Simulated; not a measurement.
Molecular dynamics of BFH₆OSi

input.yaml

```yaml
crystal:
  periodic: [false, false, false]
  atoms:
    - { symbol: B, position_ang: [0.084294, 0.213053, 0.116943] }
    - { symbol: H, position_ang: [-0.256995, -0.571286, 1.168002] }
    - { symbol: O, position_ang: [1.426981, -0.007135, -0.210098] }
    - { symbol: H, position_ang: [1.563233, -0.910236, -0.521867] }
    - { symbol: F, position_ang: [-0.937136, 0.068682, -0.78686] }
    - { symbol: Si, position_ang: [0.098045, 2.285471, 0.763289] }
    - { symbol: H, position_ang: [1.09293, 2.609214, 1.822988] }
    - { symbol: H, position_ang: [0.517822, 2.871354, -0.536768] }
    - { symbol: H, position_ang: [-1.232157, 2.830777, 1.155807] }
    - { symbol: H, position_ang: [-0.248019, 0.446507, 1.323466] }
basis:
  gaussian: { orbitals: "6-31G*" }
hamiltonian:
  xc: pbe0
  dispersion: d4
md:
  timestep: 0.5
  n_steps: 200
  ensemble: nve
  temperature: 300.0
  initial_velocities: maxwell_boltzmann
  seed: 8299
```

Run as:

```bash
$ dft run input.yaml --threads 1 --pin off --max-ram 2048MiB --backend cpu --events-out ev --progress --plain --runs-dir out
```

It starts at the highest image of a converged band. Of that band: Neighbouring images differ by up to 1.7 eV, so the band resolves the path poorly. A vibrational analysis at the climbing image gives one clearly imaginary mode, 1168i cm⁻¹: a first-order saddle point.

Output, in part (step lines, the closing report, with atoms numbered from 0):

```
md step     0: t =     0.00 fs  T =   300.0 K  F+E_penalty+E_count = -13405.75221383 eV  E_kin = 0.310224 eV  conserved = -13405.44198983 eV  (25 SCF iters)
[... lines left out ...]
Total energy: -13406.85802937 eV, -492.6929450845 hartree
Atom 0 at     0.293925     0.584468     0.018508 Å, force    -0.397412    -1.248064    -2.995117 eV/Å
Atom 1 at    -2.331334    -6.633863     6.143159 Å, force     0.645971    -0.246394    -0.091006 eV/Å
Atom 2 at     1.461247    -0.022980    -0.359246 Å, force    -0.653788     0.282702     0.372029 eV/Å
Atom 3 at     1.356585    -0.434110    -1.237603 Å, force    -0.103457    -0.197803     0.452438 eV/Å
Atom 4 at    -0.828894     0.311750    -0.754977 Å, force     0.939474    -0.460363     0.885012 eV/Å
Atom 5 at     0.109999     2.410423     0.561331 Å, force     0.549461     2.379926     0.917990 eV/Å
Atom 6 at     1.269838     2.950633     1.391285 Å, force    -0.553532    -0.131911    -0.191238 eV/Å
Atom 7 at     0.194859     3.133257    -0.785694 Å, force     0.028657    -0.403783     0.462052 eV/Å
Atom 8 at    -1.214904     2.843615     1.111562 Å, force     0.190567    -0.220736     0.096860 eV/Å
Atom 9 at    -3.003399    -6.377514     6.237888 Å, force    -0.645941     0.246425     0.090979 eV/Å
Dipole moment:     0.058138    -0.241116    -0.135655 e Å
```

The steps, from the saved trajectory:

```csv
time (fs),T (K),potential energy less start (eV),conserved less start (meV/atom)
0,300,0.000,0.00
3,228,0.075,0.07
6,265,0.037,0.06
9,373,-0.076,-0.05
12,558,-0.267,-0.08
15,827,-0.544,0.10
18,1130,-0.859,0.02
21,1451,-1.191,-0.11
24,1644,-1.391,-0.14
27,1688,-1.436,-0.05
30,1659,-1.404,0.11
33,1630,-1.375,-0.01
36,1642,-1.389,-0.12
39,1581,-1.325,-0.10
42,1459,-1.198,0.01
45,1379,-1.115,0.12
48,1369,-1.106,-0.03
51,1430,-1.170,-0.14
54,1388,-1.126,-0.10
57,1275,-1.008,0.03
60,1252,-0.983,0.14
63,1371,-1.108,-0.05
66,1538,-1.281,-0.16
69,1567,-1.311,-0.09
72,1552,-1.294,0.03
75,1607,-1.350,0.11
78,1677,-1.424,-0.07
81,1715,-1.464,-0.14
84,1688,-1.436,-0.08
87,1643,-1.389,0.03
90,1580,-1.323,0.10
93,1482,-1.223,-0.07
96,1405,-1.144,-0.13
99,1353,-1.090,-0.06
```

All steps were run. The conserved energy stayed within 0.24 meV per atom of its start (net change -0.21 meV per atom), so the integration is sound. The kinetic energy rose, since the run started high on the potential surface and went downhill. It ends in pieces (BFH4OSi + H2), so much of that is their flight and rotation, not heat. A run of 0.1 ps of so small a system gives no equilibrium averages. The orbitals stay closed-shell, which can raise the energy where a bond breaks towards radicals; this wasn't checked here.

Between its relaxed ends the band would form B1–Si6, H2–H10 and break B1–H2, Si6–H10. These pairs go: B1–Si6 2.17 → 1.91 Å, H2–H10 1.03 → 0.73 Å, B1–H2 1.36 → 9.82 Å, Si6–H10 1.95 → 10.92 Å. In the last frame they stand as after the step (other bonds may differ from the relaxed reactants and products). Also parted: B1–H10 1.27 → 9.90 Å. It ends as BFH4OSi + H2. Pairs count as bonded within 1.25 times the sum of covalent radii (0.12 Å more for H–H).

Last frame:

```xyz
10
Properties=species:S:1:pos:R:3
B 0.294 0.585 0.018
H -2.331 -6.634 6.143
O 1.461 -0.023 -0.359
H 1.357 -0.434 -1.238
F -0.829 0.312 -0.755
Si 0.110 2.410 0.561
H 1.270 2.951 1.391
H 0.195 3.133 -0.786
H -1.215 2.844 1.112
H -3.003 -6.378 6.238
```

Time of the run: 9.6 min on 1 thread of Arm Neoverse V1 (shared host), peak memory 0.17 GiB.
